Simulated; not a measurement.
**Two structures, one formula**

Two relaxed structures of C2H6BN, closed shell (PBE0-D4/def2-TZVP; forces vanish, vibrations not checked).

A:

B1  (-1.355, 0.679, 0.414)
C2  (-0.206, -0.209, -0.193)
C3  (0.460, -1.157, -1.095)
N4  (0.196, 0.438, 0.815)
H5  (-2.164, 0.161, 1.135)
H6  (-1.599, 1.737, -0.102)
H7  (-0.085, -2.105, -1.083)
H8  (1.508, -1.331, -0.834)
H9  (1.099, 0.474, 1.274)
H10  (0.394, -0.780, -2.119)
(Å)

B:

```
10
angstrom
B -1.3659 0.4522 -0.1334
C 0.0758 -0.0450 0.0748
C 0.4319 -1.1919 -0.5448
N 0.9388 0.6819 0.8743
H -2.1385 -0.2300 -0.7354
H -1.7126 1.5229 0.2824
H -0.3063 -1.7503 -1.1018
H 1.4413 -1.5953 -0.5081
H 1.9258 0.5046 0.7827
H 0.7097 1.6509 1.0093
```

Program: an electronic-structure code. Basis: def2-TZVPP. Cores are frozen in the correlated methods. B3LYP uses VWN-RPA correlation.

Task: Which structure is lower at CCSD(T), and by how much? (To be estimated.)

Result: Computed: B, by 3.54 kcal/mol (electronic energy, against the other). By their contacts, A is C₂H₆BN ([CH3][C]1[BH2][NH]1) and B is C₂H₆BN ([BH2][C]([CH2])[NH2]).

All methods give the same order:

```tsv
method	E(B) − E(A) (kcal/mol)
PBE-D4	-1.94
r2SCAN-D4	-3.24
PBE0-D4	-2.09
B3LYP-D4	-5.36
wB97M-V	-2.31
HF	-7.79
MP2	-2.87
CCSD	-3.78
CCSD(T)	-3.54
```

T1 diagnostic: at most 0.014. The restricted Hartree–Fock reference is unstable towards an unrestricted one at one or more of these structures.

Labels in which every atom is bracketed show which atoms are joined, not bond orders.

For scale, one of the runs: CCSD(T)/def2-TZVPP, 208 basis functions, launched by `dft run in.yaml --threads 2 --pin off --events-out ev --progress --plain --max-ram 4352MiB`. Hardware: 2 CPU threads of an Arm Neoverse V1, shared host. Wall time 93 s; peak host memory 2.9 GiB.
